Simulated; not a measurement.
`[F][In]([F])[O]CC(F)(F)F` + H₂ → `C[O][In]([F])[F]` + `FC(F)F` at 298.15 K and 1 bar (hydrogenolysis of a C–C bond).

Gas-phase electronic energies from the program, PBE0-D4/def2-TZVP geometries. CCSD(T)/CBS adds triple-zeta CCSD(T) − MP2 to the extrapolated MP2 energy (def2 sets, frozen cores). This one scheme is used for every species. Elements past krypton have def2 core potentials. For In outer-core shells are correlated without core-valence functions, which leaves a few kJ/mol of doubt a bond. Each species was taken in one conformer, which may not be the lowest. Close contacts that the SMILES don't draw, and that count in the energies: F···In 2.52 Å in `[F][In]([F])[O]CC(F)(F)F`.

```
                   species  CCSD(T)/CBS energy (Eh)  H − E (kJ/mol)  S (J/(mol·K))
`[F][In]([F])[O]CC(F)(F)F`               -841.32974           162.5          441.7
                        H₂                 -1.17544            35.1          130.4
        `C[O][In]([F])[F]`               -504.48097           139.7          381.8
                  `FC(F)F`               -338.02896            78.4          259.5
```

H − E and S are ideal-gas, rigid-rotor, harmonic terms from PBE0-D4/def2-TZVP, for one conformer and one mirror image of each species. For small species the MP2-based limit differs from directly extrapolated CCSD(T) by up to some mEh (0.8 for H₂); such offsets cancel only in part. 1 Eh = 2625.50 kJ/mol, R = 8.31446 J/(mol·K).

Question: By hand: ΔE, ΔH, ΔS and ΔG.

Answer: ΔE = (-504.48097) + (-338.02896) − (-841.32974) − (-1.17544) = -0.00475 Eh = -12.5 kJ/mol. Δ(H − E) = 139.7 + 78.4 − 162.5 − 35.1 = 20.5, so ΔH = 8.0 kJ/mol. ΔS = 381.8 + 259.5 − 441.7 − 130.4 = 69.2 J/(mol·K). ΔG = 8.0 − 298.15 × (69.2)/1000 = -12.6 kJ/mol.

Question: By hand: the equilibrium constant, and the temperature at which ΔG would vanish if ΔH and ΔS stayed fixed.

Answer: log₁₀ K = −ΔG/(RT ln 10) = 2.2. ΔG = 0 at ΔH/ΔS = 116 K, though so small a ΔH makes that figure unsure.

TΔS isn't small against ΔH here. A doubt of 5 kJ/mol in ΔE shifts log₁₀ K by 0.9 here. Other conformers and mirror images would add mixing entropy, several J/(mol·K) or more a flexible species. Modes under 60 cm⁻¹, often nearly free rotors, make the harmonic entropy too high. These are equilibria of isolated gas molecules and say nothing of rates. Largest T1 diagnostic: 0.017 (customary marks: 0.02 for closed shells, 0.045 for open ones).

Wall-clock times of runs on species here (2 to 11 atoms): PBE0-D4/def2-TZVP relaxation (4 runs), 0.15 s to 1.8 min each on 2 to 4 threads, plus one NVIDIA H100 GPU for one of the runs; PBE0-D4/def2-TZVP vibrational analysis (4 runs), 0.15 s to 2.9 min each on 2 to 4 threads, plus one NVIDIA H100 GPU for one of the runs. They ran on AMD EPYC 7R13 or Arm Neoverse V2 (where recorded). Some hosts and some GPUs were shared, and the program was a development build.
